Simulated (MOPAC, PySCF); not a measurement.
C9H7NSSi, SMILES `c1(C#N)c([SiH3])ccc2c1ccs2`, neutral singlet in the gas phase. 

Cartesian coordinates (Å):
```xyz
19

N      0.7517    -3.1270    -0.8971
C      0.5171    -2.0193    -0.5820
C      0.2275    -0.6694    -0.1978
C      1.2749     0.2724    -0.0384
Si     3.0850    -0.2153    -0.3256
C      0.9423     1.5969     0.3428
C     -0.3798     1.9998     0.5650
C     -1.4057     1.0550     0.4029
S     -3.1240     1.3065     0.6192
C     -3.4550    -0.3563     0.2057
C     -2.3261    -1.0825    -0.0856
C     -1.1300    -0.2928     0.0204
H      3.9234     1.0071    -0.0735
H      3.2905    -0.6843    -1.7383
H      3.4953    -1.3109     0.6175
H      1.7483     2.3358     0.4691
H     -0.6071     3.0348     0.8600
H     -4.4949    -0.7066     0.2030
H     -2.3334    -2.1439    -0.3673
```
Charge 0, spin multiplicity 1.

All levels are single points at this geometry (PBE-D3(BJ)/def2-SVP); Pople sets use spherical d functions. Orbital energies aren't observables, and empty levels follow the basis.

PM3 in MOPAC gives dipole (D) = 2.61.

Estimate the dipole (D) from each of these levels: PBE-D3(BJ)/def2-TZVP in PySCF; B3LYP/3-21G in PySCF; B3LYP/6-311+G** in PySCF; B3LYP/6-31G* in PySCF; B3LYP/LANL2DZ in PySCF; M06-2X/6-31G* in PySCF; PBE/6-31G* in PySCF; HF/6-31G* in PySCF; HF/STO-3G in PySCF; AM1 in MOPAC; PM6 in MOPAC; PM7 in MOPAC.


```json
[
 {"level": "PBE-D3(BJ)/def2-TZVP in PySCF", "dipole (D)": "4.29"},
 {"level": "B3LYP/3-21G in PySCF", "dipole (D)": "3.58"},
 {"level": "B3LYP/6-311+G** in PySCF", "dipole (D)": "4.29"},
 {"level": "B3LYP/6-31G* in PySCF", "dipole (D)": "4.07"},
 {"level": "B3LYP/LANL2DZ in PySCF", "dipole (D)": "3.88"},
 {"level": "M06-2X/6-31G* in PySCF", "dipole (D)": "3.91"},
 {"level": "PBE/6-31G* in PySCF", "dipole (D)": "4.03"},
 {"level": "HF/6-31G* in PySCF", "dipole (D)": "4.16"},
 {"level": "HF/STO-3G in PySCF", "dipole (D)": "3.41"},
 {"level": "AM1 in MOPAC", "dipole (D)": "2.83"},
 {"level": "PM6 in MOPAC", "dipole (D)": "3.42"},
 {"level": "PM7 in MOPAC", "dipole (D)": "3.65"}
]
```
